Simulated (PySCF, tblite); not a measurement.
Species: C4H8O2SSi.
Structure used (GFN2-xTB), in Å, numbered top down from 1:
```
atom  x, y, z in Å
C1    -2.4116    0.3221    0.2767
C2    -1.0227   -0.2319    0.1335
O3    -0.6614   -1.2746    0.6209
C4    -0.0648    0.6589   -0.6306
C5     1.0988   -0.1041   -1.2621
O6     2.0803   -0.4408   -0.3273
Si7    2.0600    0.2263    1.1473
S8     0.5819    1.7409    0.6985
H9    -2.9785   -0.2656    0.9932
H10   -2.3623    1.3602    0.5967
H11   -2.9081    0.2873   -0.6920
H12   -0.5757    1.2901   -1.3567
H13    1.5640    0.5071   -2.0441
H14    0.7223   -1.0318   -1.7071
H15    1.5534   -0.6737    2.1642
H16    3.3169    0.9061    1.3774
```

Method used: CAM-B3LYP/def2-SVPD in PySCF (dipole) on a GFN2-xTB geometry, gas phase.

Take the most abundant isotopes and a rigid rotor. The values belong to one conformer with, in the numbering `[CH3:1][C:2](=[O:3])[C@@H:4]1[CH2:5][O:6][SiH2:7][S:8]1`, C1–C2–C4–C5 -156°, C2–C4–C5–O6 -77°, C4–C5–O6–Si7 -12°, C5–O6–Si7–S8 -12°, O6–Si7–S8–C4 25°.

**Question.** Give the principal moments of inertia and the rotational constants in MHz.

**Answer.** Ia = 216.27, Ib = 395.87, Ic = 447.91 u·Å²; 505379 MHz·u·Å²/I gives A = 2337, B = 1277, C = 1128 MHz.

**Question.** What kind of rotor is it?

**Answer.** An asymmetric top: κ = (2 × 1277 − 2337 − 1128)/(2337 − 1128) = -0.75.

**Question.** Is it planar, by Δ = Ic − Ia − Ib?

**Answer.** Not planar: Δ = Ic − Ia − Ib = -164.23 u·Å². For a rigid frame Δ = −2 Σ m c², so Σ m c² = 82.11 u·Å² lies off the ab plane: 16.64 from hydrogen and 65.48 from heavier atoms. The atom farthest from that plane is 2.27 Å away.

**Question.** Give the other two planar moments, Paa and Pbb, and the rms extents of the mass along the axes.

**Answer.** Paa = Σ m a² = (Ib + Ic − Ia)/2 = 313.76 and Pbb = Σ m b² = (Ia + Ic − Ib)/2 = 134.15 u·Å². With the mass M = 148.00 u, the rms extents √(P/M) along a, b and c are 1.46, 0.95, 0.74 Å.

**Question.** List the rotational levels J(Ka,Kc) to J = 2 (K).

**Answer.** Above 0(0,0), as E/k:
J = 1: 1(0,1) 0.115, 1(1,1) 0.166, 1(1,0) 0.173
J = 2: 2(0,2) 0.346, 2(1,2) 0.390, 2(1,1) 0.411, 2(2,1) 0.564, 2(2,0) 0.565
Those of J = 1 are B + C, A + C and A + B.

**Question.** Which lines would a microwave search look for?

**Answer.** The dipole components are |μa| = 1.18 D, |μb| = 0.92 D, |μc| = 1.84 D. The squared components, which scale the intensities, stand as 0.41 : 0.25 : 1.00 (a : b : c). Some lines, for components of 0.1 D or more:

| type | branch | J(Ka,Kc) | MHz | lower level (cm⁻¹) |
| --- | --- | --- | --- | --- |
| a | Q | 2(1,1) ← 2(1,2) | 445 | 0.271 |
| c | Q | 2(1,2) ← 2(0,2) | 926 | 0.240 |
| a | R | 1(0,1) ← 0(0,0) | 2405 | 0.000 |
| c | R | 1(1,0) ← 0(0,0) | 3613 | 0.000 |
| b | Q | 2(2,1) ← 2(1,2) | 3626 | 0.271 |
| a | R | 2(1,2) ← 1(1,1) | 4662 | 0.116 |
| a | R | 2(0,2) ← 1(0,1) | 4795 | 0.080 |
| a | R | 2(1,1) ← 1(1,0) | 4958 | 0.121 |
| b | R | 2(1,2) ← 1(0,1) | 5722 | 0.080 |
| c | R | 2(2,1) ← 1(1,1) | 8287 | 0.116 |
| b | R | 2(2,0) ← 1(1,1) | 8302 | 0.116 |

**Question.** Estimate the classical rotational partition function at 25 K, 200 K and 298.15 K.

**Answer.** Point group C1, symmetry number σ = 1; q = (√π/σ)·√((kT/h)³/(ABC)), k/h = 20836.6 MHz/K: 11500 at 25 K, 260000 at 200 K, 473000 at 298.15 K.

Its GFN2-xTB frequencies are all real (lowest 51 cm⁻¹). Zero-point vibration and centrifugal distortion are left out. A rigid rotor knows nothing of internal rotation, which can split or shift real lines.

Time: 89 s of wall time (with the writing of density and orbital grids); peak memory 1.1 GiB. Hardware: an Arm Neoverse V1 with one thread, shared host with 32 logical CPUs at a one-minute load of 23. This is the CAM-B3LYP/def2-SVPD job that gave the dipole, with the excitations it also computed.
